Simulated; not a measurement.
The numbers below are computed, except where a source is named.
Cm2+, 94 electrons, occupied as [Rn] 5f8.

Level of theory: Dirac Kohn-Sham, LDA (Slater exchange, Perdew-Wang correlation), spin-unpolarised, spherical densities, finite nucleus; open shells are shared between the two j in proportion to 2j + 1; Fermi nuclear charge, rms radius 5.8153 fm (a radial shooting solver on a logarithmic mesh with Libxc functionals).

Energy parts (eV):
total: -852353.22
kinetic: 1067367.20
electron-nucleus: -2221005.22
Hartree: 314959.81
exchange-correlation: -13675.02

Orbitals (lengths in bohr, moments of r in powers of bohr; <r^-3> diverges for s and p1/2; r(max) is where P^2 peaks):
\begin{tabular}{lrrrrr}
orbital & occ. & eigenvalue (eV) & <r^4> & r(max) & <r^-3> \\ \hline
1s1/2 & 2 & -128278.6 & 1.564e-07 & 0.007518 & - \\
2s1/2 & 2 & -24365.96 & 0.00002073 & 0.04549 & - \\
2p1/2 & 2 & -23567.94 & 0.00001165 & 0.03202 & - \\
2p3/2 & 4 & -18833.76 & 0.00002370 & 0.04149 & 41270 \\
3s1/2 & 2 & -6243.622 & 0.0007360 & 0.1287 & - \\
3p1/2 & 2 & -5871.714 & 0.0006171 & 0.1187 & - \\
3p3/2 & 4 & -4768.887 & 0.001034 & 0.1374 & 10430 \\
3d3/2 & 4 & -4174.482 & 0.0006464 & 0.1052 & 1865 \\
3d5/2 & 6 & -3956.057 & 0.0007472 & 0.1101 & 1398 \\
4s1/2 & 2 & -1638.234 & 0.01463 & 0.2857 & - \\
4p1/2 & 2 & -1466.990 & 0.01468 & 0.2810 & - \\
4p3/2 & 4 & -1173.052 & 0.02334 & 0.3169 & 2816 \\
4d3/2 & 4 & -899.2625 & 0.02385 & 0.3039 & 477.5 \\
4d5/2 & 6 & -845.9793 & 0.02702 & 0.3140 & 347.7 \\
4f5/2 & 6 & -485.0723 & 0.02671 & 0.2640 & 88.21 \\
4f7/2 & 8 & -470.6832 & 0.02835 & 0.2684 & 82.07 \\
5s1/2 & 2 & -380.5049 & 0.2490 & 0.5863 & - \\
5p1/2 & 2 & -311.4207 & 0.2923 & 0.6001 & - \\
5p3/2 & 4 & -237.8127 & 0.4717 & 0.6732 & 701.5 \\
5d3/2 & 4 & -136.1545 & 0.7636 & 0.7194 & 100.1 \\
5d5/2 & 6 & -125.2034 & 0.8812 & 0.7430 & 71.61 \\
6s1/2 & 2 & -66.3898 & 6.170 & 1.240 & - \\
6p1/2 & 2 & -46.2170 & 10.06 & 1.349 & - \\
6p3/2 & 4 & -34.7224 & 19.02 & 1.560 & 102.7 \\
5f5/2 & 3.42857 & -17.6956 & 8.529 & 0.9189 & 8.601 \\
5f7/2 & 4.57143 & -16.3736 & 10.16 & 0.9384 & 7.696 \\
\end{tabular}

The highest occupied level is 5f7/2 at -16.374 eV. The electron density at the nucleus is 8.632e+06 e/bohr^3. The density falls to 0.001 e/bohr^3 at r = 3.68 bohr.

The run behind this needed 0.22 s (wall time) on one thread (processor not recorded).
